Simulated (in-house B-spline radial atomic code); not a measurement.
Ionising the fermium ion Fm⁵⁺ with different functionals

Computed with an all-electron radial atomic-structure program (B-spline basis): scalar-relativistic (spin-free X2C) Hamiltonian, Fermi nucleus of rms radius 5.88517 fm, spin-polarised at highest spin, spherical fractional occupations for the functionals, the average over the highest-spin determinants for Hartree-Fock. The ionisation energy is the difference of two self-consistent energies, [Rn] 5f9 → [Rn] 5f8, without Breit or QED terms; ε is the level of the shell that loses the electron (its least bound occupied spin orbital). There is no spin-orbit coupling in this Hamiltonian.

Hybrids are left out here: with spherical fractional occupations of an open shell their exact exchange keeps a self-interaction that integer-occupation calculations don't have.

```tsv
method	rung	ΔSCF (eV)	-ε(5f) (eV)
Hartree-Fock	Hartree-Fock	72.75	75.46
LDA VWN5	LDA	76.95	67.75
LDA PW92	LDA	76.94	67.74
LDA exchange-only	LDA	74.75	65.61
PBE	GGA	76.52	67.34
PBEsol	GGA	76.60	67.42
BLYP	GGA	76.27	67.10
RPBE	GGA	76.45	67.28
PW91	GGA	?	?
BP86	GGA	76.66	67.48
AM05	GGA	76.69	67.49
OLYP	GGA	76.97	67.76
TPSS	meta-GGA	?	?
SCAN	meta-GGA	76.12	67.05
r2SCAN	meta-GGA	75.76	66.69
M06-L	meta-GGA	75.69	66.60
revTPSS	meta-GGA	76.28	67.12
```

Task: What does PW91 give?

Result: ΔSCF 76.62 eV, and -ε(5f) = 67.44 eV.

Task: What does TPSS give?

Result: ΔSCF 76.22 eV, and -ε(5f) = 67.07 eV.

Task: How do they compare with the NIST value?

Result: NIST lists 74 eV ± 2 (tabulated theory, ground level to ground level). Errors run from -1.25 to +2.97 eV; all lie within about twice that uncertainty, so the table can't rank the methods. Hartree-Fock also lacks correlation.

Timing: 17 timed runs behind this took 0.37 to 4.2 s of wall time each (median 0.42 s), on one thread (processor not recorded).
